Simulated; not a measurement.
Consider the cleavage of the Si–B bond: `CB[SiH2]Cl` + `C[SiH](N)Cl` → `C[SiH](Cl)N[SiH2]Cl` + `BC`.

Gas-phase electronic energies from the program, PBE0-D4/def2-TZVP geometries. CBS: MP2 limit from def2 TZ/QZ plus the TZ coupled-cluster correction, frozen cores. This one scheme is used for every species. DFT in def2-TZVPP. B3LYP here is the variant with VWN-RPA as its local correlation; programs differ in this. Each species was taken in one conformer, which may not be the lowest.

| level | ΔE (kJ/mol) | difference from CCSD(T)/CBS |
| --- | --- | --- |
| PBE-D4 | -70.0 | 17.8 |
| PBE0-D4 | -76.6 | 11.2 |
| ωB97X-V | -84.4 | 3.4 |
| ωB97M-V | -89.3 | -1.5 |
| B2PLYP | -85.8 | 2.0 |
| PBE | -63.8 | 24.0 |
| r2SCAN | -79.5 | 8.3 |
| PBE0 | -70.9 | 16.9 |
| B3LYP | -77.5 | 10.3 |
| MP2/def2-TZVPP | -96.4 | -8.6 |
| SCS-MP2/def2-TZVPP | -95.3 | -7.5 |
| CCSD/def2-TZVPP | -87.6 | 0.2 |
| MP2/def2-QZVPP | -96.9 | -9.1 |
| SCS-MP2/def2-QZVPP | -95.6 | -7.8 |
| HF/CBS(def2) | -95.0 | -7.2 |
| CCSD/CBS(def2) | -87.8 | 0.0 |
| CCSD(T)/CBS | -87.8 | 0 |

Largest T1 diagnostic among the species: 0.010.

The D4 term adds −9.7 kJ/mol with B3LYP and −5.7 kJ/mol with PBE0; it sums over pairs of atoms, weighted by their polarisabilities, and B3LYP, whose exchange is more repulsive, gets the larger term. From PBE to PBE0 (25 % exact exchange), in def2-TZVPP and without D4, ΔE moves by −7.1 kJ/mol.

CCSD(T)/CBS has its own doubt, a few kJ/mol and more with outer-core shells, so smaller differences from it don't rank the levels.

Wall times of runs on species here (7 to 13 atoms): PBE-D4/def2-TZVPP single point (4 runs), 1.5 to 3.9 s each on 2 threads, plus one NVIDIA H100 GPU for one of the runs; PBE0-D4/def2-TZVP vibrational analysis (3 runs), 38 s to 3 min each on 2 threads, plus one NVIDIA H100 GPU for one of the runs. They ran on AMD EPYC 7R13 or Arm Neoverse V1 (where recorded). Some hosts and some GPUs were shared, and the program was a development build.
